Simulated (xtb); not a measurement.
Input for xtb:
```
$ xtb mol.xyz --gfn 2 --chrg 1 --opt vtight --json

# file mol.xyz
2

Ge     0.01120817    -0.02112828    -0.79970358
H     -0.06787587     0.07892034     0.88012850
```

Question: What total energy at the end of the optimisation does GFN2-xTB run with xtb give?

Answer: -1.9057 Eh

Question: Predict the HOMO-LUMO gap from GFN2-xTB.

Answer: 2.21 eV
